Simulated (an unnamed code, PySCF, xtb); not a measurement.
Dimer: HF (SMILES F) (first 2 atoms) with CH6Si (SMILES C[SiH3]); geometry from B3LYP-D3(BJ)/def2-TZVP, rigid monomers moved along the line of their centres of mass till H2···H8 is 1.91 Å.
(charge 0, multiplicity 1):
```csv
atom,x (Å),y (Å),z (Å)
F,0.4622,0.6342,-0.3607
H,0.7698,0.1600,0.3807
C,-1.2505,0.4597,2.8955
Si,0.2473,-0.5981,3.2588
H,-0.9539,1.4689,2.6062
H,-1.8909,0.5303,3.7765
H,-1.8374,0.0369,2.0789
H,1.1211,-0.6911,2.0486
H,-0.1273,-1.9858,3.6131
H,1.0832,-0.0233,4.3368
```

Monomers are frozen at their geometry in the pair; levels with a basis set take the counterpoise correction. Rows marked so take none.

Frozen-core correlation. Rows in 6-31G*, STO-3G carry no dispersion term and start afresh at each structure (6-31G* with six Cartesian d functions). MP2/6-31G* freezes PySCF's default core.

The values were computed with the unnamed code; PySCF for 6-31G* rows, STO-3G rows, the dispersion terms; xtb for the GFN methods. Each number belongs to the level named beside it.

```csv
level,interaction energy (meV)
GFN-FF,-15.9
HF/STO-3G (no counterpoise),27.1
PBE/def2-TZVPPD,-113.7
B3LYP/6-31G*,-69.0
PBE0-D3(BJ)/def2-TZVPPD,-127.7
wB97M-V/def2-TZVPPD,-112.2
MP2/6-31G*,-47.2
SCS-MP2/aug-cc-pV(T+d)Z,-84.5
CCSD/aug-cc-pV(D+d)Z,…
```

Q: Some entries are withheld; supply them.

A: 
- CCSD/aug-cc-pV(D+d)Z, interaction energy (meV): -82.6
